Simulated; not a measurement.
A set of 12 reactions (group exchange), with CCSD(T)/CBS values in kJ/mol:

```
                                                                 reaction      ΔE
       `BO[SiH](C)Br` + `O[CH2][GeH3]` → `B[CH](O)[GeH3]` + `C[SiH](O)Br`   112.7
               `[NH2][InH][NH2]` + `C#CBBC` → `CB[BH][InH][NH2]` + `C#CN`   110.7
`[CH3][Al]([SH])[SH]` + `OCC(O)(F)F` → `[F][Al]([SH])[SH]` + `CC(O)(F)CO`  -185.9
          `C[N](C)[Ga]([NH2])[OH]` + CH₄ → `[CH3][Ga]([NH2])[OH]` + `CNC`    38.4
           `C#C[Si](C#C)(C#C)C#C` + `C=O` → `C#CC=O` + `C#C[SiH](C#C)C#C`    47.0
          `O[SiH](Cl)CCl` + `C[CH2][GeH3]` → `O[SiH](Cl)[GeH3]` + `CCCCl`     3.7
            `CC#[C][SnH3]` + `[CH3][SnH3]` → `[SnH3][CH2][SnH3]` + `C#CC`    28.9
                               `N[SiH](Cl)BF` + CH₄ → `C[SiH](N)BF` + HCl   122.2
                            `SBBCl` + `CB[SiH3]` → `CB([SiH3])BS` + `BCl`   -13.4
                          `C[Si](C)(F)BF` + `NO` → `C[Si](C)(N)F` + `OBF`  -499.6
              `[CH3][Bi]([CH3])[F]` + CH₄ → `[CH3][Bi]([CH3])[CH3]` + H–F    75.1
           `Cl[CH2][GeH2][SeH]` + `C=CCO` → `[OH][GeH2][SeH]` + `C=CCCCl`  -103.1
```

Computed with an electronic-structure code on PBE0-D4/def2-TZVP structures; ΔE is electronic, products minus reactants. CCSD(T)/CBS adds triple-zeta CCSD(T) − MP2 to the extrapolated MP2 energy (def2 sets, frozen cores). This one scheme is used for every species. Functionals use def2-TZVPP. B3LYP here is the variant with VWN-RPA as its local correlation; programs differ in this. Elements past krypton have def2 core potentials. For Bi, Br, Ga, Ge, In, Se, Sn outer-core shells are correlated without core-valence functions, which leaves a few kJ/mol of doubt a bond. Scalar relativity is left out up to krypton. Each species was taken in one conformer, which may not be the lowest.

Give the mean, mean absolute and largest difference (level minus CCSD(T)/CBS, kJ/mol) for: r2SCAN-D4, B3LYP-D4, ωB97X-V, ωB97M-V, B2PLYP, r2SCAN, B3LYP, CCSD/def2-TZVPP, HF/def2-QZVPP, MP2/def2-QZVPP, SCS-MP2/def2-QZVPP, HF/CBS(def2), MP2/CBS(def2), CCSD/CBS(def2). (Best estimate.)

The program gave:
```tsv
level	mean	mean absolute	largest
r2SCAN-D4	-0.4	8.3	17.7
B3LYP-D4	1.9	6.6	15.1
ωB97X-V	3.1	6.8	16.6
ωB97M-V	0.9	4.6	13.9
B2PLYP	1.5	4.5	12.2
r2SCAN	-0.4	8.8	19.2
B3LYP	2.4	9.4	23.6
CCSD/def2-TZVPP	0.8	3.0	7.5
HF/def2-QZVPP	7.1	12.4	42.1
MP2/def2-QZVPP	-2.1	5.7	-21.5
SCS-MP2/def2-QZVPP	1.3	4.6	-9.1
HF/CBS(def2)	7.1	12.4	42.3
MP2/CBS(def2)	-2.2	5.8	-22.3
CCSD/CBS(def2)	0.6	1.6	6.8
```

The largest T1 diagnostic in the set is 0.016, for `C#CC=O` (customary mark 0.02).

CCSD(T)/CBS is a level of theory with its own doubt, and the functionals carry their triple-zeta basis error, so these figures describe this set and don't rank the functionals.

Wall times of runs on species here (2 to 15 atoms): PBE0-D4/def2-TZVPP single point (46 runs), 0.15 to 9.5 s each on 2 to 4 threads, plus one NVIDIA H100 GPU for 4 of the runs; wB97X-V/def2-TZVPP single point (46 runs), 0.4 to 20 s each on 2 to 4 threads, plus one NVIDIA H100 GPU for 4 of the runs; MP2/def2-QZVPP single point (35 runs), 4.5 to 75 s each on 2 to 4 threads, plus one NVIDIA H100 GPU for 4 of the runs; PBE0-D4/def2-TZVP vibrational analysis (34 runs), 1.2 s to 7.4 min each on 2 to 4 threads, plus one NVIDIA H100 GPU for one of the runs. They ran on various AMD EPYC, Arm Neoverse and Intel Xeon processors (where recorded). Some hosts and some GPUs were shared, and the program was a development build.
